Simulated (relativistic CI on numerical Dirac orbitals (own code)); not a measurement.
## Radial parameters of Cn LXXXIV

These numbers are calculated, not measured: Dirac-Coulomb-Breit CI, orbitals from a KLI potential per configuration, QED by a radiative potential, unscaled Slater integrals (own radial code, finite nucleus).

Slater integrals F^k, G^k are unscaled and averaged over j, outside the closed core [Ar]; ζ comes from projecting the Hamiltonian with its Breit term on Σ l·s of the shell.

- 3d10 4p: ζ(4p) = 5.2717e+06 cm⁻¹; <r>(4p) = 0.2224, <r^2>(4p) = 0.05666 (bohr units).
- 3d10 4d: ζ(4d) = 567000 cm⁻¹; <r>(4d) = 0.223, <r^2>(4d) = 0.05715 (bohr units).
- 3d10 4f: ζ(4f) = 130370 cm⁻¹; <r>(4f) = 0.2012, <r^2>(4f) = 0.04535 (bohr units).

Averages of the first 10 configurations, taken without configuration mixing, which lowers the lowest level and can move excited configurations by several eV; other configurations of the list can lie among them:

| Configuration | Parity | States | Average energy above the lowest level (eV) |
| --- | --- | --- | --- |
| 3d10 4s | even | 2 | 0.9 |
| 3d10 4p | odd | 6 | 861.9 |
| 3d10 4d | even | 10 | 1580.0 |
| 3d10 4f | odd | 14 | 1971.5 |
| 3d10 5s | even | 2 | 3274.3 |
| 3d10 5p | odd | 6 | 3687.9 |
| 3d10 5d | even | 10 | 4035.3 |
| 3d9 4s2 | even | 10 | 4112.5 |
| 3d10 5f | odd | 14 | 4218.1 |
| 3d10 5g | even | 18 | 4311.9 |

Time and hardware: the calculation behind this needed 1.1 s on one thread (processor not recorded).
